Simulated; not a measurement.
Starting geometry of a relaxation: ClH3Si3, drawn as [SiH2]=[SiH][Si]Cl.

```xyz
7

Si     2.1300     0.1397    -0.9381
Si     0.4158    -0.8327     0.1116
Si    -1.4173     0.0308     0.0594
Cl     2.4142     2.0628    -0.1612
H      0.6177    -2.0900     0.8469
H     -2.5486    -0.6023     0.7532
H     -1.6119     1.2916    -0.6718
```
Charge 0, spin multiplicity 1.

Question: Describe the outcome of relaxing it with PBE/def2-TZVP, restricted.

Answer: After 20 energy evaluations the energy has fallen by 0.83 eV and the intended bonds are there. The end point (C1): minimum.

Final geometry:
```xyz
7

Si     1.8986    -0.0088    -0.9649
Si     0.7335    -0.8119     0.9172
Si    -1.1363     0.0963     0.1883
Cl     1.7759     2.0896    -0.7122
H      0.4460    -2.2856     0.7263
H     -2.4101    -0.6373    -0.1004
H     -1.3077     1.5576    -0.0544
```

Another start of this set ends 0.47 eV lower at this level (Cl[Si@@H]1[Si][SiH2]1; C1). Bonds are judged by distance (1.2 times the sum of covalent radii, 1.32 for bridging hydrogen, 1.5 where pieces are held stiffly; atoms across a flat four-ring of two O, N, S or halogen bridges, and doubly bridged s-block atoms, are not joined).
